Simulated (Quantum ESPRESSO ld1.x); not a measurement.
The numbers below are computed, except where a source is named.
Am+, 94 electrons, occupied as [Rn] 5f8 (not the ground configuration).

Level of theory: Dirac Kohn-Sham, PBEsol, spin-unpolarised, spherical densities, point nucleus; open shells fill j = l - 1/2 first (ld1.x of Quantum ESPRESSO 7.5).

Energy parts (eV):
| part | energy |
|---|---|
| total | -830311 |
| kinetic | 1038523 |
| electron-nucleus | -2163412 |
| Hartree | 308219 |
| exchange-correlation | -13641 |

Orbitals (lengths in bohr, moments of r in powers of bohr; <r^-3> diverges for s and p1/2; r(90%) holds 90 % of the orbital's charge):
orbital,occ.,eigenvalue (eV),<r^2>,r(90%),<r^-3>
1s1/2,2,-125298,0.0002383,0.0242,-
2s1/2,2,-23687.8,0.003493,0.0852,-
2p1/2,2,-22857.7,0.002392,0.0737,-
2p3/2,4,-18360.9,0.003554,0.0878,39720
3s1/2,2,-6039.85,0.02263,0.207,-
3p1/2,2,-5663.93,0.02028,0.199,-
3p3/2,4,-4618.98,0.02636,0.226,9989
3d3/2,4,-4034.04,0.01970,0.201,1784
3d5/2,6,-3826.08,0.02130,0.209,1347
4s1/2,2,-1566.79,0.1043,0.435,-
4p1/2,2,-1396.15,0.1036,0.437,-
4p3/2,4,-1119.21,0.1305,0.489,2683
4d3/2,4,-850.697,0.1287,0.495,452.8
4d5/2,6,-800.360,0.1371,0.510,332.2
4f5/2,6,-446.786,0.1282,0.512,83.69
4f7/2,8,-433.307,0.1323,0.519,77.99
5s1/2,2,-352.236,0.4391,0.884,-
5p1/2,2,-284.449,0.4740,0.924,-
5p3/2,4,-216.287,0.5981,1.04,656.7
5d3/2,4,-117.710,0.7473,1.18,92.68
5d5/2,6,-107.610,0.8009,1.22,66.80
5f5/2,6,-5.2018,2.750,2.44,7.016
5f7/2,2,-4.1536,3.266,2.67,6.125
6s1/2,2,-52.8908,2.199,2.00,-
6p1/2,2,-33.6601,2.822,2.29,-
6p3/2,4,-23.5388,3.919,2.72,90.33

The highest occupied level is 5f7/2 at -4.154 eV. Summed over all electrons, <r^2> = 65.29 bohr^2, which gives a Langevin (diamagnetic) susceptibility term of -51.7 x 10^-6 cm^3/mol. The density falls to 0.001 e/bohr^3 at r = 4.05 bohr.

Cost: the calculation behind this took 1.1 s on one thread (processor not recorded).
